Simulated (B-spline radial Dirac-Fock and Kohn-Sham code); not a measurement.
**Magnetic form factor of the 4d shell of Lr⁶³⁺**

System: lawrencium as Lr⁶³⁺ in the configuration [Kr] 4d4.

Calculated with a B-spline atomic structure program, using Dirac-Fock densities. ⟨j_K⟩ is the integral of the 4d radial density with the spherical Bessel function j_K(4πsr), s = sin θ/λ.

| s (Å⁻¹) | ⟨j0⟩ | ⟨j2⟩ | ⟨j4⟩ |
| --- | --- | --- | --- |
| 0 | 1.0000 | 0.0000 | 0.0000 |
| 0.05 | 0.9985 | 0.0006 | 0.0000 |
| 0.1 | 0.9942 | 0.0023 | 0.0000 |
| 0.15 | 0.9870 | 0.0052 | 0.0000 |
| 0.2 | 0.9769 | 0.0092 | 0.0000 |
| 0.25 | 0.9642 | 0.0142 | 0.0001 |
| 0.3 | 0.9488 | 0.0203 | 0.0001 |
| 0.35 | 0.9308 | 0.0273 | 0.0003 |
| 0.4 | 0.9105 | 0.0352 | 0.0005 |
| 0.45 | 0.8879 | 0.0438 | 0.0007 |
| 0.5 | 0.8633 | 0.0532 | 0.0011 |
| 0.6 | 0.8085 | 0.0736 | 0.0022 |
| 0.7 | 0.7476 | 0.0956 | 0.0039 |
| 0.8 | 0.6822 | 0.1182 | 0.0064 |
| 0.9 | 0.6141 | 0.1406 | 0.0097 |
| 1 | 0.5449 | 0.1620 | 0.0140 |
| 1.1 | 0.4761 | 0.1817 | 0.0193 |
| 1.2 | 0.4092 | 0.1989 | 0.0255 |
| 1.4 | 0.2858 | 0.2241 | 0.0406 |
| 1.6 | 0.1822 | 0.2353 | 0.0583 |

Radial moments of the shell: ⟨r²⟩ = 0.07905, ⟨r⁴⟩ = 0.009105, ⟨r⁶⟩ = 0.001365 in powers of bohr.
